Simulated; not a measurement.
The gradient vanishes at this geometry of IrH3.

```xyz
4

Ir    -0.0216    -0.0365     0.0006
H      1.6433     0.0353    -0.0227
H     -0.7736     1.4506    -0.0047
H     -0.8483    -1.4494     0.0267
```
Charge 0, spin multiplicity 5.

Q: Is this stationary point a minimum or a saddle point for CCSD(T)/def2-TZVP with def2 ECPs, unrestricted, no frozen orbitals? Give the evidence from the Hessian.

A: Minimum. Vibrational wavenumbers (cm⁻¹): 153, 574, 697, 1792, 1923, 2032. At this level the state lies 80.3 kcal/mol above the end found at multiplicity 1. At this point <S²> of the reference = 6.01. Frozen orbitals beyond the core potentials: 0. Spin–orbit coupling is left out, which matters for heavy atoms.
